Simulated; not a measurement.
Calculation: B3LYP-D3(BJ)/def2-TZVP. No frequencies were computed at this level; a stability line speaks of the orbitals, not of the geometry.

Input:
```yaml
crystal:
  periodic: [false, false, false]
  atoms:
    - { symbol: Si, position_ang: [2.144447, -0.053746, 0.011434] }
    - { symbol: Si, position_ang: [-0.043019, 0.002115, -0.00019] }
    - { symbol: H, position_ang: [-1.076867, -1.074351, -0.005516] }
    - { symbol: H, position_ang: [-1.024561, 1.125982, -0.005728] }
basis:
  gaussian: { orbitals: def2-tzvp }
hamiltonian:
  xc: b3lyp
  dispersion: d3bj
relax:
  max_steps: 150
magnetization:
  spin_polarized: true
  initial_magnetization: 2
```

Output:

```
Functional definition: B3LYP
610 factors; their error is unknown
mean field evaluation 1: about -15785.0555 eV, gradient 8.9e0 eV
mean field evaluation 2: about -15785.2872 eV, gradient 7.3e0 eV
mean field evaluation 4: about -15785.7719 eV, gradient 4.6e-1 eV
mean field evaluation 8: about -15785.8251 eV, gradient 7.4e-2 eV
mean field -15785.82509880 eV, -580.1183723644 hartree, gradient 3.3e-5 eV, S^2 2.007268; 0 other end points of the search recorded, 0 dependent functions left out
reference -15785.82529947 eV, -580.1183797388 hartree; 16, 14 occupied and 70, 72 virtual orbitals, 610 factors
relax step   1: F+E_penalty+E_count = -15785.99076593 eV  Δ(F+E_penalty+E_count) = +0.000e0 eV  max|allowed force component| = 1.810e0 eV/Å  Δτ_max = 0.0000 Å  (28 SCF iters, accepted)
these checks for a lower state are left out or cut short: starts, cluster_reference, orbital_swaps, neighbouring_geometries, increment
610 factors; their error is unknown
mean field evaluation 16: about -15785.8239 eV, gradient 3.2e0 eV
mean field -15785.92459642 eV, -580.1220288343 hartree, gradient 5.8e-6 eV, S^2 2.007528; 0 other end points of the search recorded, 0 dependent functions left out
reference -15785.92480342 eV, -580.1220364417 hartree; 16, 14 occupied and 70, 72 virtual orbitals, 610 factors
relax step   2: F+E_penalty+E_count = -15786.09044945 eV  Δ(F+E_penalty+E_count) = -9.968e-2 eV  max|allowed force component| = 3.851e-1 eV/Å  Δτ_max = 0.1485 Å  (34 SCF iters, accepted)
these checks for a lower state are left out or cut short: starts, cluster_reference, orbital_swaps, neighbouring_geometries, increment
610 factors; their error is unknown
mean field -15785.94672249 eV, -580.1228419525 hartree, gradient 4.6e-5 eV, S^2 2.007511; 0 other end points of the search recorded, 0 dependent functions left out
reference -15785.94692778 eV, -580.1228494969 hartree; 16, 14 occupied and 70, 72 virtual orbitals, 610 factors
relax step   3: F+E_penalty+E_count = -15786.11150693 eV  Δ(F+E_penalty+E_count) = -2.106e-2 eV  max|allowed force component| = 1.521e-1 eV/Å  Δτ_max = 0.0508 Å  (32 SCF iters, accepted)
these checks for a lower state are left out or cut short: starts, cluster_reference, orbital_swaps, neighbouring_geometries, increment
610 factors; their error is unknown
mean field evaluation 32: about -15785.9474 eV, gradient 1.9e-5 eV
mean field -15785.94742043 eV, -580.1228676014 hartree, gradient 1.9e-5 eV, S^2 2.007514; 0 other end points of the search recorded, 0 dependent functions left out
reference -15785.94762568 eV, -580.1228751441 hartree; 16, 14 occupied and 70, 72 virtual orbitals, 610 factors
relax step   4: F+E_penalty+E_count = -15786.11223094 eV  Δ(F+E_penalty+E_count) = -7.240e-4 eV  max|allowed force component| = 2.708e-2 eV/Å  Δτ_max = 0.0047 Å  (29 SCF iters, accepted)
these checks for a lower state are left out or cut short: starts, cluster_reference, orbital_swaps, neighbouring_geometries, increment
610 factors; their error is unknown
mean field -15785.94741427 eV, -580.1228673749 hartree, gradient 5.6e-5 eV, S^2 2.007515; 0 other end points of the search recorded, 0 dependent functions left out
reference -15785.94761954 eV, -580.1228749186 hartree; 16, 14 occupied and 70, 72 virtual orbitals, 610 factors
relax step   5: F+E_penalty+E_count = -15786.11225967 eV  Δ(F+E_penalty+E_count) = -2.874e-5 eV  max|allowed force component| = 4.394e-4 eV/Å  Δτ_max = 0.0010 Å  (25 SCF iters, accepted)
610 factors; their error is unknown
mean field -15785.94741427 eV, -580.1228673749 hartree, gradient 5.6e-5 eV, S^2 2.007515; 3 other end points of the search recorded, 0 dependent functions left out
reference -15785.94761954 eV, -580.1228749186 hartree; 16, 14 occupied and 70, 72 virtual orbitals, 610 factors
Total energy: -15786.11246495 eV, -580.1289328755 hartree
Atom 0 at     2.161377    -0.053203     0.011532 Å, force    -0.000439     0.000109     0.000002 eV/Å
Atom 1 at    -0.121725     0.003041    -0.000639 Å, force    -0.000023    -0.000186    -0.000017 eV/Å
Atom 2 at    -1.049024    -1.164607    -0.005336 Å, force     0.000167    -0.000076     0.000007 eV/Å
Atom 3 at    -0.990628     1.214770    -0.005556 Å, force     0.000295     0.000154     0.000008 eV/Å
Dipole moment:    -0.212864     0.005260    -0.001133 e Å
```

Cost: roughly 11 core-seconds.
